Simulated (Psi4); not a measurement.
Intended: C₃H₃, charge +1, singlet, geometry from GFN2-xTB (a state made from the parent by changing its charge), Psi4 1.11 with MP2/STO-3G.

The Psi4 input:
```
memory 2 GB

molecule {
1 1
  C     1.25797872    0.12602999    0.41916556
  C     0.09546177    0.00580433    0.03329170
  C    -1.16600528   -0.11676867   -0.38853805
  H     2.26494815    0.24117708    0.74906539
  H    -1.66396864    0.70751037   -0.89936708
  H    -1.72559073   -1.03908139   -0.23321361
}

set basis sto-g

energy('mp2')
print_variables()
```

It wrote (shortened):

```

Traceback (most recent call last):
  File "psi4", line 375, in <module>
  File "<string>", line 26, in <module>
  File "site-packages/psi4/driver/driver.py", line 533, in energy
  File "site-packages/psi4/driver/procrouting/proc.py", line 167, in select_mp2
  File "site-packages/psi4/driver/procrouting/proc.py", line 4366, in run_dfmp2
  File "site-packages/psi4/driver/procrouting/proc.py", line 1934, in scf_helper
  File "site-packages/psi4/driver/p4util/python_helpers.py", line 229, in _core_wavefunction_build
  File "site-packages/psi4/driver/p4util/python_helpers.py", line 169, in _pybuild_basis
  File "site-packages/psi4/driver/qcdb/libmintsbasisset.py", line 722, in pyconstruct
  File "site-packages/psi4/driver/qcdb/libmintsbasisset.py", line 976, in construct

psi4.driver.qcdb.exceptions.BasisSetNotFound: BasisSet::construct: Unable to find a basis set for atom 1 for key BASIS among:
  Shell Entries: ['C']
  Basis Sets: [('STO-G', 'STO-G', None)]
  File Path: tmpxiyk7oiz, tmpxiyk7oiz, basis
  Input Blocks:

Printing out the relevant lines from the Psithon --> Python processed input file:
      H    -1.66396864    0.70751037   -0.89936708
      H    -1.72559073   -1.03908139   -0.23321361
    """)
    core.IO.set_default_namespace("")
    core.set_global_option("BASIS", "sto-g")
--> energy('mp2')
    print_variables()

!----------------------------------------------------------------------------------!
!                                                                                  !
!  BasisSet::construct: Unable to find a basis set for atom 1 for key BASIS among: !
!   Shell Entries: ['C']                                                           !
!   Basis Sets: [('STO-G', 'STO-G', None)]                                         !
!   File Path: tmpxiyk7oiz,      !
!     tmpxiyk7oiz,               !
!     basis                                          !
!   Input Blocks:                                                                  !
!                                                                                  !
!----------------------------------------------------------------------------------!

QcdbException BasisSetNotFound: BasisSet::construct: Unable to find a basis set for atom 1 for key BASIS among:
  Shell Entries: ['C']
  Basis Sets: [('STO-G', 'STO-G', None)]
  File Path: tmpxiyk7oiz, tmpxiyk7oiz, basis
  Input Blocks:
```

Task: Find the mistake and give the fix.

Result: The basis name is misspelt as sto-g. The program stops before any SCF cycle: `psi4.driver.qcdb.exceptions.BasisSetNotFound: BasisSet::construct: Unable to find a basis set for atom 1 for key BASIS among:`. Mend: type STO-3G.
```diff
-set basis sto-g
+set basis sto-3g
```
The mended run converges to -113.74686 Eh.
